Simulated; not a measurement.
Consider the substitution at a C–O bond: `COB(OC)OC` + `[SiH3]C[AsH2]` → `C[AsH]C[SiH3]` + `COB(O)OC`.

Calculated with an electronic-structure code (gas phase, PBE0-D4/def2-TZVP geometries, no zero-point term in ΔE). CCSD(T)/CBS is the MP2 limit (def2-TZVPP, def2-QZVPP) plus CCSD(T) − MP2 in def2-TZVPP, frozen cores. Functionals use def2-TZVPP. B3LYP here is the variant with VWN-RPA as its local correlation; programs differ in this. HSE06 is defined as in plane-wave codes. For As outer-core shells are correlated without core-valence functions, which leaves a few kJ/mol of doubt a bond. Scalar relativity is left out up to krypton. Each species was taken in one conformer, which may not be the lowest.

```
             level  ΔE (kJ/mol)  difference from CCSD(T)/CBS
       LDA (SPW92)        -60.3                          8.9
            PBE-D4        -65.2                          4.0
         revPBE-D4        -65.1                          4.1
           BLYP-D4        -59.9                          9.3
         r2SCAN-D4        -65.4                          3.8
            B97M-V        -62.2                          7.0
           PBE0-D4        -66.3                          2.9
          B3LYP-D4        -60.9                          8.3
        r2SCANh-D4        -65.9                          3.3
        r2SCAN0-D4        -66.5                          2.7
          HSE06-D4        -66.5                          2.7
          BHLYP-D4        -60.8                          8.4
           ωB97X-V        -61.8                          7.4
            B2PLYP        -65.7                          3.5
          PBE-QIDH        -70.7                         -1.5
               PBE        -65.1                          4.1
            revPBE        -66.5                          2.7
            r2SCAN        -65.6                          3.6
              PBE0        -66.3                          2.9
             B3LYP        -60.5                          8.7
           r2SCAN0        -66.7                          2.5
             HSE06        -66.4                          2.8
             BHLYP        -59.9                          9.3
         CAM-B3LYP        -58.9                         10.3
           LC-ωPBE        -66.0                          3.2
       HF/def2-SVP        -44.4                         24.8
      MP2/def2-SVP        -57.6                         11.6
     CCSD/def2-SVP        -47.3                         21.9
  CCSD(T)/def2-SVP        -47.4                         21.8
     HF/def2-TZVPP        -56.0                         13.2
    MP2/def2-TZVPP        -77.3                         -8.1
SCS-MP2/def2-TZVPP        -70.4                         -1.2
   CCSD/def2-TZVPP        -67.0                          2.2
CCSD(T)/def2-TZVPP        -68.2                          1.0
     HF/def2-QZVPP        -55.6                         13.6
    MP2/def2-QZVPP        -77.7                         -8.5
SCS-MP2/def2-QZVPP        -71.1                         -1.9
      HF/CBS(def2)        -55.6                         13.6
     MP2/CBS(def2)        -78.3                         -9.1
    CCSD/CBS(def2)        -68.0                          1.2
       CCSD(T)/CBS        -69.2                            0
```

Largest T1 diagnostic among the species: 0.012.

In def2-TZVPP, CCSD(T) changes the Hartree–Fock value by −12.3 kJ/mol (the triples alone add −1.2 kJ/mol) and MP2 changes it by −21.3 kJ/mol. At CCSD(T), def2-SVP lies +21.8 kJ/mol from the extrapolated value and def2-TZVPP +1.0 kJ/mol. Leaving LDA and LC-ωPBE aside and taking each functional with its dispersion term where it has one, the values, not all of them listed here, spread over 11.7 kJ/mol, from PBE-QIDH to CAM-B3LYP-D4. LDA lies +4.8 kJ/mol from PBE without D4.

CCSD(T)/CBS has its own doubt, a few kJ/mol and more with outer-core shells, so smaller differences from it don't rank the levels.

Wall times of runs on species here (10 to 16 atoms): revPBE-D4/def2-TZVPP single point (4 runs), 1.2 to 3.3 s each on 2 to 4 threads, plus one NVIDIA H100 GPU for one of the runs; LC-wPBE/def2-TZVPP single point (4 runs), 1.6 to 7.5 s each on 2 to 4 threads, plus one NVIDIA H100 GPU for one of the runs; r2SCAN-D4/def2-TZVPP single point (4 runs), 2.5 to 8.5 s each on 2 to 4 threads, plus one NVIDIA H100 GPU for one of the runs; CCSD(T)/def2-SVP single point (4 runs), 3.6 to 11 s each on 2 to 4 threads, plus one NVIDIA H100 GPU for one of the runs; MP2/def2-QZVPP single point (4 runs), 8 to 45 s each on 2 to 4 threads, plus one NVIDIA H100 GPU for one of the runs; PBE0-D4/def2-TZVP vibrational analysis (4 runs), 1.9 to 3.7 min each on 2 to 4 threads, plus one NVIDIA H100 GPU for one of the runs. They ran on various AMD EPYC, Arm Neoverse and Intel Xeon processors. The hosts and some GPUs were shared, and the program was a development build.
